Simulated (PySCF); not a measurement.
Isomers of C2H10Si2, mass 90.032 u with the commonest isotopes. Method used: PBE0-D3(BJ)/def2-SVP geometry optimisation, gas phase in PySCF 2.14.0. One conformer each, none proved a minimum here; rigid rotors.

Question: Order these by radius of gyration √(Σ m r²/M), smallest first.
A. `[SiH3:1][CH2:2][CH2:3][SiH3:4]` with Si1–C2–C3–Si4 180°
B. `[CH3:1][CH2:2][SiH2:3][SiH3:4]` with C1–C2–Si3–Si4 -59°
C. SiHMe2(SiH3) (`[H][Si](C)(C)[SiH3]`)

Answer: C (1.736 Å), B (1.795 Å), A (2.058 Å).

Question: Order these by rotational constant B, largest first.
A. `[SiH3:1][CH2:2][CH2:3][SiH3:4]` with Si1–C2–C3–Si4 180°
B. `[CH3:1][CH2:2][SiH2:3][SiH3:4]` with C1–C2–Si3–Si4 -59°
C. `C[SiH](C)[SiH3]` (SiHMe2(SiH3))

Answer: C (2684 MHz), B (2270 MHz), A (1397 MHz).

Question: Order these by out-of-plane moment Σ m c² = (Ia + Ib − Ic)/2, smallest first.
A. `[CH3:1][CH2:2][SiH2:3][SiH3:4]` with C1–C2–Si3–Si4 -59°
B. `[SiH3:1][CH2:2][CH2:3][SiH3:4]` with Si1–C2–C3–Si4 180°
C. `C[SiH](C)[SiH3]` (SiHMe2(SiH3))

Answer: B (9.04 u·Å²), A (14.55 u·Å²), C (17.53 u·Å²).

```tsv
SMILES	point group	Ia (u·Å²)	Ib (u·Å²)	Ic (u·Å²)	κ	μa (D)	μb (D)	μc (D)
[H][Si](C)(C)[SiH3]	near Cs	100.55	188.28	253.78	-0.54	1.11	0.00	0.39
[SiH3]CC[SiH3]	C2h	28.40	361.79	372.11	-1.00	0.00	0.00	0.00
CC[SiH2][SiH3]	C1	81.84	222.64	275.39	-0.80	0.99	0.16	0.23
```

Cost: 3 timed runs behind this (PBE0-D3(BJ)/def2-SVP geometry optimisation; inputs of 14 atoms) took 21 to 73 s of wall time each, on one thread of Arm Neoverse N1 or Arm Neoverse V2 (where recorded). Some hosts were shared with other jobs.
